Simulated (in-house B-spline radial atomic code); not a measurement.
Successive ionisation energies of hassium; each step leads to the configuration of the next row (after the last: bare). NIST's values go from ground level to ground level; the uncertainty of those that are theory runs from under 0.1 % in few-electron ions to several per cent in heavy many-electron ones. Computed with a radial B-spline atomic code at the basis-set limit: non-relativistic Hartree-Fock, average of the configuration, point nuclei.

For ions that NIST doesn't list, the configuration is carried over from the isoelectronic series.

This level leaves out relativity, spin-orbit splitting included, which matters for heavy ions.

```tsv
ion	configuration	ionisation energy (eV)	tabulated value (eV)	computed minus tabulated (eV)	highest orbital	largest mean radius (bohr)
Hs97+	[Ne] 3s1	15164.3	18400	-3236	3s	0.13221
Hs98+	[He] 2s2 2p6	34983.0	35900	-917	2p	0.057299
Hs99+	[He] 2s2 2p5	35471.9	36400	-928	2p	0.057139
Hs100+	[He] 2s2 2p4	35963.6	37000	-1036	2p	0.056979
Hs101+	[He] 2s2 2p3	36458.0	37500	-1042	2p	0.05682
Hs102+	[He] 2s2 2p2	36955.2	47300	-10345	2p	0.056661
Hs103+	[He] 2s2 2p1	37455.2	48100	-10645	2p	0.056504
Hs104+	[He] 2s2	38075.4	49000	-10925	2s	0.056347
Hs105+	[He] 2s1	38511.8	-	-	2s	0.056202
Hs106+	1s2	156863.1	191784	-34921	1s	0.013937
Hs107+	1s1	158696.8	194911	-36214	1s	0.013889
```

Where is the largest jump?

From Hs105+ to Hs106+, by a factor of 4.07 (38512 to 156860 eV); the highest orbital goes from 2s to 1s.

Timing: 11 timed runs behind this took 0.02 to 0.08 s of wall time each (median 0.03 s), on one thread (processor not recorded).
